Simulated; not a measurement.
Reaction (isomerisation): `BC1C[SiH2][SiH2]1` → `BC(=C)[SiH2][SiH3]`

Calculated with an electronic-structure code (gas phase, PBE0-D4/def2-TZVP geometries, no zero-point term in ΔE). CCSD(T)/CBS adds triple-zeta CCSD(T) − MP2 to the extrapolated MP2 energy (def2 sets, frozen cores). Functionals use def2-TZVPP. One conformer a species, not always the lowest.

`BC1C[SiH2][SiH2]1`:

Cartesian coordinates in Å:
```
B -1.370 -0.750 0.771
C 0.063 -0.241 1.016
C -0.542 0.915 0.103
Si 0.627 0.785 -1.405
Si 1.445 -0.935 -0.069
H -2.242 -0.491 1.549
H -1.612 -1.428 -0.191
H 0.291 0.106 2.020
H -1.590 0.679 -0.231
H -0.636 1.859 0.635
H 1.502 1.986 -1.500
H -0.063 0.602 -2.711
H 1.306 -2.366 -0.445
H 2.822 -0.719 0.458
```

`BC(=C)[SiH2][SiH3]`:

Z-matrix (Å, degrees):
```
Si
Si 1 2.342
C 1 1.872 2 110.1
H 1 1.492 2 109.5 3 121.2
H 1 1.490 2 108.8 3 -120.5
H 2 1.488 1 110.3 3 55.8
H 2 1.488 1 111.0 3 176.3
H 2 1.489 1 110.0 3 -63.6
C 3 1.345 1 121.0 2 111.7
B 3 1.542 1 121.2 2 -66.3
H 9 1.089 3 120.9 1 -178.9
H 9 1.089 3 123.2 1 0.9
H 10 1.199 3 119.1 1 -177.8
H 10 1.198 3 121.8 1 2.4
```

| level | ΔE (kJ/mol) |
| --- | --- |
| PBE-D4 | 29.8 |
| ωB97M-V | 22.8 |
| PBE | 26.2 |
| r2SCAN | 21.7 |
| HF/def2-TZVPP | -47.1 |
| SCS-MP2/def2-TZVPP | 7.3 |
| HF/def2-QZVPP | -47.1 |
| CCSD/CBS(def2) | 9.3 |

What does CCSD(T)/CBS give? (An estimate is asked.)

The calculation gave: +14.1 kJ/mol. The listed levels differ from it by 15.7, 8.7, 12.1, 7.6, -61.2, -6.8, -61.2, -4.8 kJ/mol.

Largest T1 diagnostic among the species: 0.013.

From PBE to PBE0 (25 % exact exchange), in def2-TZVPP and without D4, ΔE moves by +5.0 kJ/mol. In def2-TZVPP, CCSD(T) changes the Hartree–Fock value by +57.2 kJ/mol (the triples alone add +4.8 kJ/mol) and MP2 changes it by +73.5 kJ/mol.

CCSD(T)/CBS has its own doubt, a few kJ/mol and more with outer-core shells, so smaller differences from it don't rank the levels.

Wall times of runs on species here (14 atoms): PBE-D4/def2-TZVPP single point (2 runs), 3.7 to 4.2 s each; PBE0-D4/def2-TZVPP single point (2 runs), 4.3 to 5.5 s each; wB97M-V/def2-TZVPP single point (2 runs), 17 to 21 s each; MP2/def2-QZVPP single point (2 runs), 34 to 57 s each; PBE0-D4/def2-TZVP relaxation (2 runs), 46 to 49 s each; CCSD(T)/def2-TZVPP single point (2 runs), 13 to 17 min each. They ran on 4 threads of Arm Neoverse V1 or Arm Neoverse V2. The hosts were shared, and the program was a development build.
